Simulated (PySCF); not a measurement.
Isomers of C7H13ClOSi, mass 176.042 u with the commonest isotopes. Computed with PBE0/pcSseg-1 in PySCF (dipole) on a GFN2-xTB geometry, gas phase. One conformer each, none proved a minimum here; rigid rotors.

Task: Order these by radius of gyration √(Σ m r²/M), smallest first.
A. `[CH3:1][C:2]#[C:3][CH2:4][Si@H:5]([CH2:6][Cl:7])[O:8][CH2:9][CH3:10]` with C3–C4–Si5–C6 -67°, C4–Si5–C6–Cl7 175°, C4–Si5–O8–C9 176°, Si5–O8–C9–C10 -153°
B. `[CH3:1][C@H:2]([Cl:3])/[C:4](=[CH:5]\[O:6][SiH3:7])[CH:8]1[CH2:9][CH2:10]1` with C1–C2–C4–C5 -115°, C4–C5–O6–Si7 179°, C2–C4–C8–C9 -138°
C. `[CH3:1][CH2:2][O:3][C@@H:4]1[CH:5]=[CH:6][C@@H:7]([Cl:8])[C@H:9]1[SiH3:10]` with C1–C2–O3–C4 -174°, C2–O3–C4–C5 -79°, O3–C4–C5–C6 -129°, C5–C6–C7–Cl8 -106°, C6–C7–C9–Si10 -145°, O3–C4–C9–C7 141°

Result: C (2.539 Å), B (2.605 Å), A (2.883 Å).

Task: Order these by out-of-plane moment Σ m c² = (Ia + Ib − Ic)/2, smallest first.
A. `[CH3:1][CH2:2][O:3][C@@H:4]1[CH:5]=[CH:6][C@@H:7]([Cl:8])[C@H:9]1[SiH3:10]` with C1–C2–O3–C4 -174°, C2–O3–C4–C5 -79°, O3–C4–C5–C6 -129°, C5–C6–C7–Cl8 -106°, C6–C7–C9–Si10 -145°, O3–C4–C9–C7 141°
B. `[CH3:1][C:2]#[C:3][CH2:4][Si@H:5]([CH2:6][Cl:7])[O:8][CH2:9][CH3:10]` with C3–C4–Si5–C6 -67°, C4–Si5–C6–Cl7 175°, C4–Si5–O8–C9 176°, Si5–O8–C9–C10 -153°
C. `[CH3:1][C@H:2]([Cl:3])/[C:4](=[CH:5]\[O:6][SiH3:7])[CH:8]1[CH2:9][CH2:10]1` with C1–C2–C4–C5 -115°, C4–C5–O6–Si7 179°, C2–C4–C8–C9 -138°

Result: B (32.01 u·Å²), A (41.53 u·Å²), C (102.23 u·Å²).

Task: Order these by rotational constant B, smallest first.
A. `[CH3:1][CH2:2][O:3][C@@H:4]1[CH:5]=[CH:6][C@@H:7]([Cl:8])[C@H:9]1[SiH3:10]` with C1–C2–O3–C4 -174°, C2–O3–C4–C5 -79°, O3–C4–C5–C6 -129°, C5–C6–C7–Cl8 -106°, C6–C7–C9–Si10 -145°, O3–C4–C9–C7 141°
B. `[CH3:1][C@H:2]([Cl:3])/[C:4](=[CH:5]\[O:6][SiH3:7])[CH:8]1[CH2:9][CH2:10]1` with C1–C2–C4–C5 -115°, C4–C5–O6–Si7 179°, C2–C4–C8–C9 -138°
C. `[CH3:1][C:2]#[C:3][CH2:4][Si@H:5]([CH2:6][Cl:7])[O:8][CH2:9][CH3:10]` with C3–C4–Si5–C6 -67°, C4–Si5–C6–Cl7 175°, C4–Si5–O8–C9 176°, Si5–O8–C9–C10 -153°

Result: C (461.3 MHz), A (576.0 MHz), B (615.3 MHz).

```json
{"SMILES": "C[C@H](Cl)/C(=C\\O[SiH3])C1CC1", "point group": "C1", "Ia (u·Å²)": "475.38", "Ib (u·Å²)": "821.38", "Ic (u·Å²)": "1092.30", "κ": "-0.49", "μa (D)": "1.90", "μb (D)": "1.61", "μc (D)": "1.30"}
{"SMILES": "CC#CC[Si@H](CCl)OCC", "point group": "C1", "Ia (u·Å²)": "399.64", "Ib (u·Å²)": "1095.46", "Ic (u·Å²)": "1431.08", "κ": "-0.76", "μa (D)": "0.47", "μb (D)": "0.79", "μc (D)": "0.53"}
{"SMILES": "CCO[C@@H]1C=C[C@@H](Cl)[C@H]1[SiH3]", "point group": "C1", "Ia (u·Å²)": "299.02", "Ib (u·Å²)": "877.34", "Ic (u·Å²)": "1093.31", "κ": "-0.81", "μa (D)": "1.93", "μb (D)": "1.29", "μc (D)": "0.08"}
```

Cost: 3 timed runs behind this (PBE0/pcSseg-1 NMR shielding; inputs of 23 atoms) needed 90 s to 2.5 min of wall time each, on one thread of various Arm Neoverse processors. The hosts were shared with other jobs, which can slow a run.
